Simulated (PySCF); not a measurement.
**Vertical ionisation of several complexes**

Computed with PySCF 2.14.0, BP86, def2-SVP on the ligands and scalar-relativistic core potentials on the metal (def2; Stuttgart 1997 for actinides; CRENBL for Ra), no spin-orbit coupling, vacuum. One electron is taken off at the relaxed geometry; the lower of the one or two spin states computed is given. Charges are Mulliken's.

```json
{"compound": "Bi(CH3)2I", "state": "singlet", "point group": "Cs", "M–first ligand (Å)": "2.305", "ionisation energy (eV)": "8.46", "−ε(HOMO) (eV)": "5.78", "state after": "doublet", "change of charge on M (e)": "0.20", "spin on M after (e)": "0.19"}
{"compound": "Hg(NC)2", "state": "singlet", "point group": "D∞h", "M–first ligand (Å)": "1.974", "ionisation energy (eV)": "10.28", "−ε(HOMO) (eV)": "7.39", "state after": "doublet", "change of charge on M (e)": "0.21", "spin on M after (e)": "-0.01"}
{"compound": "ReO3F", "state": "singlet", "point group": "C3v", "M–first ligand (Å)": "1.715", "ionisation energy (eV)": "12.20", "−ε(HOMO) (eV)": "8.59", "state after": "doublet", "change of charge on M (e)": "0.24", "spin on M after (e)": "-0.16"}
{"compound": "Hf(OH)4", "state": "singlet", "point group": "Cs", "M–first ligand (Å)": "1.945", "ionisation energy (eV)": "9.56", "−ε(HOMO) (eV)": "6.55", "state after": "doublet", "change of charge on M (e)": "0.26", "spin on M after (e)": "-0.09"}
```

Question: What follows for compound At(CH3)2Cl, state singlet, point group Cs, M–first ligand (Å) 2.334?

Answer: ionisation energy (eV): 8.57, −ε(HOMO) (eV): 5.23, state after: doublet, change of charge on M (e): 0.21, spin on M after (e): 0.34.

One start shape was tried for each compound. Distances are means of the shortest metal–ligand contacts. Open shells may have lower solutions than those found. Ligands: NC cyanide bound by N. Where the spin on M lies well between 0 and 1 the hole is shared, which such functionals overdo.

Run times: 16 timed runs behind this (inputs of 5 to 10 atoms) took 3.5 s to 4.5 min of wall time each (median 15 s), on 2 threads of various Arm Neoverse and Intel Xeon processors. The hosts were shared with other jobs, which can slow a run.
